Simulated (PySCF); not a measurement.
BBr3, charge -1, doublet, at a GFN2-xTB geometry (a state made from the parent by changing its charge; the spin is typed, not shown lowest) (in this run its highest filled SCF level lies above zero, so its values depend strongly on the basis, on diffuse functions most of all). Base run: M062X/STO-3G in PySCF.

Input for PySCF:
```python
from pyscf import gto, scf, dft

mol = gto.M(
    atom='''
B     0.02149908   -0.02457271   -0.04758981
Br   -1.60547699   -1.16290569   -0.12149488
Br    0.01555139    1.76890099   -0.90300304
Br    1.58685430   -0.60248491    1.03129646
''',
    basis='sto-3g',
    charge=-1,
    spin=1,
    verbose=4,
)

mf = dft.UKS(mol)
mf.xc = 'm062x'
mf.kernel()
mf.analyze()
```

Variants of this job, named by their change:

```json
[
 {"change": "base", "ΔE vs base (eV)": "0.00", "<S^2>": "0.759", "SCF cycles": "10"},
 {"change": "charge = -1; multiplicity = 4; reference = restricted open-shell", "ΔE vs base (eV)": "9.01", "<S^2>": "3.750", "SCF cycles": "7"},
 {"change": "charge = -1; multiplicity = 6; reference = restricted open-shell", "ΔE vs base (eV)": "?", "<S^2>": "8.750", "SCF cycles": "28"},
 {"change": "charge = 1; multiplicity = 2", "ΔE vs base (eV)": "5.77", "<S^2>": "0.752", "SCF cycles": "9"},
 {"change": "reference = restricted open-shell", "ΔE vs base (eV)": "?", "<S^2>": "0.750", "SCF cycles": "9"},
 {"change": "charge = 0; multiplicity = 3", "ΔE vs base (eV)": "2.14", "<S^2>": "2.007", "SCF cycles": "11"},
 {"change": "charge = -1; multiplicity = 6", "ΔE vs base (eV)": "22.40", "<S^2>": "8.752", "SCF cycles": "44"},
 {"change": "charge = -2; multiplicity = 1", "ΔE vs base (eV)": "13.26", "<S^2>": "0.000", "SCF cycles": "7"},
 {"change": "charge = 0; multiplicity = 1", "ΔE vs base (eV)": "-2.95", "<S^2>": "0.000", "SCF cycles": "8"},
 {"change": "charge = -1; multiplicity = 4", "ΔE vs base (eV)": "8.99", "<S^2>": "3.752", "SCF cycles": "8"}
]
```

Task: Complete the blanks.

Result: 
- charge = -1; multiplicity = 6; reference = restricted open-shell, ΔE vs base (eV): 22.21
- reference = restricted open-shell, ΔE vs base (eV): 0.05

Open shells are given as the SCF converged; they aren't shown to be the lowest states, and a large step between rows can be another state. The lowest unrestricted solution cannot lie above the restricted open-shell one, so the unrestricted sextet (22.40 eV, against 22.21 eV) converged on a higher state.

All states are at the same geometry, so the differences are vertical. Another spin state of an ion may lie lower. Anions depend strongly on diffuse functions, and one that lies above the neutral species isn't bound at this level. A row whose <S^2> is well above S(S+1) is a mixture of spin states.
